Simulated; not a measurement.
Problem. Excited configurations of the astatine ion At+: one electron is placed in a higher orbital outside [Hg] 6p3. The ground configuration is [Hg] 6p4. All-electron calculation, Dirac Kohn-Sham, BLYP, spin-unpolarised, spherical densities, finite nucleus; open shells are shared between the two j in proportion to 2j + 1; Fermi nuclear charge, rms radius 5.5391 fm. Program: a radial shooting solver on a logarithmic mesh with Libxc functionals. Excitation = E - E(ground); binding = E(ion) - E, where the ion is the core of charge +2; n* = 2/sqrt(2 binding) in atomic units, and the quantum defect is n - n*. Eigenvalue and <r> are those of j = l + 1/2.

| outer orbital | excitation (eV) | binding (eV) | n* | quantum defect | eigenvalue (eV) | <r> (bohr) |
|---|---|---|---|---|---|---|
| 6d | 11.366 | 7.443 | 2.704 | 3.296 | -4.843 | 4.379 |
| 6f | 16.016 | 2.793 | 4.414 | 1.586 | -1.955 | 11.79 |
| 7s | 9.748 | 9.062 | 2.451 | 4.549 | -6.855 | 4.772 |
| 7p | 12.330 | 6.479 | 2.898 | 4.102 | -4.654 | 6.263 |
| 7d | 14.829 | 3.980 | 3.698 | 3.302 | -2.968 | 9.258 |

Estimate the row for 5f.

Solution. excitation (eV) 14.991; binding (eV) 3.818; n* 3.775; quantum defect 1.225; eigenvalue (eV) -2.331; <r> (bohr) 7.049. The Delta-SCF ionisation energy is 18.809 eV (NIST Atomic Spectra Database: 17.88 eV, semi-empirical). Self-interaction in the functional shifts the binding energies and quantum defects, so they are the method's values and not measured ones. Spin polarisation and multiplet splitting are left out, so open shells lie too high by an amount that depends on their filling. Sharing an open shell by 2j + 1 raises it above the true ground level by a part of the spin-orbit splitting, which enters the differences from NIST.

Beside tabulated values, note that spin-unpolarised runs miss the spin-polarisation part of the exchange energy of open shells.

Cost: 8 timed runs behind this took 0.14 to 0.33 s of wall time each (median 0.16 s), on one thread (processor not recorded).
